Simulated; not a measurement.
The numbers below are computed, except where a source is named.
These are the eigenvalues of the occupied orbitals of an atom or ion with whole-number occupations (hartree). Level of theory: scalar-relativistic Kohn-Sham, PBE, spin-unpolarised, spherical densities, point nucleus (a radial shooting solver on a logarithmic mesh with Libxc functionals).

| orbital | eigenvalue |
|---|---|
| 1s | -4267.170 |
| 2s | -797.9853 |
| 2p | -662.4905 |
| 3s | -201.6047 |
| 3p | -164.0132 |
| 3d | -131.5262 |
| 4s | -51.50580 |
| 4p | -39.23366 |
| 4d | -26.92141 |
| 4f | -13.87104 |
| 5s | -11.57454 |
| 5p | -7.78688 |
| 5d | -3.80995 |
| 6s | -1.93304 |
| 6p | -1.02360 |
| 5f | -0.29303 |
| 7s | -0.26779 |
| 7d | -0.02655 |

Which element is it, and in what charge state? The configuration may be excited.

Answer. Z = 92, uranium, charge 0: U in [Rn] 5f3 7s2 7d1. The list shows which subshells hold electrons but not how many an open one holds; the 1s level, -4267.2 hartree, gives Z - s = 92.4 by -(Z - s)^2/2, which with screening and relativity narrows Z to a few neighbours, and the depths of the outer levels then fix element, charge and occupations together.

Run time: the run behind this took 0.21 s on one thread (processor not recorded).
